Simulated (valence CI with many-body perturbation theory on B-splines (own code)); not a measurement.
## Fl LXXV: one-electron terms

Method: configuration interaction combined with many-body perturbation theory (CI+MBPT): four valence electrons over a frozen Dirac-Fock core [Kr], a basis of 9 s, 9 p, 10 d, 8 f, 5 g, 3 h, 1 i functions for each j, with the one-electron correlation potential Σ1 (screened to all orders), the two-electron term Σ2, the three-electron term Σ3, Breit, model QED; selected single and double excitations, second order for the rest (own B-spline code, finite nucleus).

No measured spectrum was set against this ion. As an estimate, large intervals hold to a few tenths of a per cent, small ones and those within an open d or f shell to about a per cent. The list stops below the first excitations out of the core. Only levels of the ground parity were solved; by the run's estimate the other parity begins above the list, which can be wrong where configurations are misplaced. The start configuration was taken from a lighter ion of the sequence.

These are the spectroscopic orbitals of the CI (the correlating ones are not listed), shaped by the core and the other valence electrons. h is the expectation value of the core's Dirac-Fock operator, without the valence repulsion; Σ1 is computed up to l = 3 at one energy for each symmetry, that of its lowest orbital but kept below the first core excitation, so for empty shells it is not the orbital's own correlation shift; Breit and QED include the response of the core.

```
Orbital  h (hartree)  Σ1 (cm⁻¹)  Breit (cm⁻¹)  QED (cm⁻¹)  ⟨r⟩ (bohr)
  5s1/2       -166.7     -14692         41206       27548      0.3585
  6s1/2      -109.33      -5904         21417       14780      0.5465
  7s1/2      -77.249      -3107         12363        8786      0.7751
  5p1/2      -162.56     -16109         62449        6670      0.3557
  6p1/2      -107.07      -6671         33301        3628      0.5462
  7p1/2      -75.885      -3549         19026        2173      0.7772
  5p3/2      -145.23     -10749         25327        6790      0.4011
  6p3/2      -97.689      -4853         14117        3834      0.6005
  7p3/2      -70.229      -2694         10252        2349      0.8413
  4d3/2      -227.83     -27531         55505       -2496      0.2239
  5d3/2      -139.19     -13701         25183        -775      0.3910
  6d3/2      -94.349      -6462         13903        -376      0.5967
  4d5/2      -221.17     -24781         35445         256      0.2323
  5d5/2      -136.05     -13182         16530         428      0.4011
  6d5/2      -92.601      -6132          9282         280      0.6088
  4f5/2      -207.57     -51087         23686       -3775      0.2062
  5f5/2         -130     -13583         10499       -1500      0.3807
  4f7/2      -205.41     -40010         10835       -2259      0.2099
  5f7/2      -128.94     -12311          4867        -805      0.3848
  5g7/2      -124.38                     1045        -790      0.3480
  5g9/2      -123.94                     -665        -458      0.3503
```

Among the shells of the start configuration 4d4, Σ1 is largest in size for 4d3/2, where it is 0.055 % of h.

Lowest root of each symmetry, sizes in configuration state functions:

```json
{"J": "0", "Parity": "even", "Roots": "2", "Reference": "26", "Variational": "5515", "Second order": "31155", "Change by selected CI (cm⁻¹)": "-8167", "Change by second order (cm⁻¹)": "-2"}
{"J": "1", "Parity": "even", "Roots": "2", "Reference": "44", "Variational": "13874", "Second order": "88948", "Change by selected CI (cm⁻¹)": "-6715", "Change by second order (cm⁻¹)": "-8"}
{"J": "2", "Parity": "even", "Roots": "2", "Reference": "78", "Variational": "18311", "Second order": "136506", "Change by selected CI (cm⁻¹)": "-8407", "Change by second order (cm⁻¹)": "-14"}
{"J": "3", "Parity": "even", "Roots": "2", "Reference": "77", "Variational": "20916", "Second order": "162807", "Change by selected CI (cm⁻¹)": "-8495", "Change by second order (cm⁻¹)": "-14"}
{"J": "4", "Parity": "even", "Roots": "2", "Reference": "85", "Variational": "21570", "Second order": "169356", "Change by selected CI (cm⁻¹)": "-7997", "Change by second order (cm⁻¹)": "-12"}
```

Timing: the calculation behind this took 61 s (wall time) on one thread of Arm Neoverse V2. The host was shared, so the time is rough.
